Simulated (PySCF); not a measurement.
C₂H₈FNSi₂, SMILES C=C[Si@H](N)[SiH2]F. Atoms are numbered in the order given.

```xyz
14

C     -2.5260    -0.8531     0.0795
C     -1.6139    -0.4587     0.9795
Si    -0.2618     0.7686     0.5700
N     -0.7483     1.6601    -0.8414
Si     1.7483    -0.3247     0.0356
F      1.4804    -1.3859    -1.1834
H     -2.5196    -0.4584    -0.9425
H     -3.3095    -1.5803     0.3210
H     -1.6530    -0.8855     1.9906
H      0.0150     1.5772     1.8074
H     -1.6180     2.1866    -0.8231
H     -0.0565     2.1319    -1.4152
H      2.8023     0.6273    -0.4309
H      2.2828    -1.0903     1.2004
```

Geometry: B3LYP-D3(BJ)/def2-SVP. The structure was generated by enumeration; whether it is a known compound was not checked. Other conformers were not sampled.

The numbers are results of PBE/def2-TZVP run with PySCF, not measurements.

ESP charges are fitted to the potential on shells at 1.4 to 2.0 van der Waals radii. Atomic charges (e):

| atom | IAO | ESP fit | Mulliken | meta-Löwdin |
|---|---|---|---|---|
| C1 | -0.28 | -0.37 | -0.23 | (withheld) |
| C2 | -0.43 | -0.10 | -0.20 | -0.35 |
| Si3 | 0.72 | 0.34 | 0.30 | (withheld) |
| N4 | -0.83 | -0.92 | -0.60 | (withheld) |
| Si5 | 0.75 | 0.34 | 0.36 | (withheld) |
| F6 | -0.52 | -0.23 | -0.30 | -0.49 |
| H7 | 0.15 | 0.18 | 0.13 | (withheld) |
| H8 | 0.15 | 0.16 | 0.12 | (withheld) |
| H9 | 0.16 | 0.10 | 0.11 | 0.13 |
| H10 | -0.15 | -0.12 | -0.06 | -0.12 |
| H11 | 0.27 | 0.38 | 0.23 | 0.24 |
| H12 | 0.27 | 0.37 | 0.23 | 0.24 |
| H13 | -0.13 | -0.07 | -0.04 | -0.09 |
| H14 | -0.12 | -0.08 | -0.04 | -0.09 |

**Question.** What belongs in the gaps? (An estimate is asked for; the answer gives what the named calculation found.)

**Answer.** 
- C1, meta-Löwdin: -0.22
- Si3, meta-Löwdin: 0.59
- N4, meta-Löwdin: -0.71
- Si5, meta-Löwdin: 0.64
- H7, meta-Löwdin: 0.12
- H8, meta-Löwdin: 0.12

**Question.** Give the Mayer and Wiberg (Löwdin basis) orders of the bonds. (Estimate from the structure and the level; the computed values follow.)

**Answer.** 
```
bond     Mayer  Wiberg
-------  -----  ------
C1–C2     1.93    2.20
C2–Si3    1.00    1.12
Si3–N4    1.16    1.52
Si3–Si5   0.92    1.04
Si5–F6    1.09    1.72
C1–H7     0.94    0.88
C1–H8     0.94    0.89
C2–H9     0.92    0.84
Si3–H10   0.88    0.88
N4–H11    0.91    0.95
N4–H12    0.92    0.95
Si5–H13   0.91    0.94
Si5–H14   0.92    0.94
```
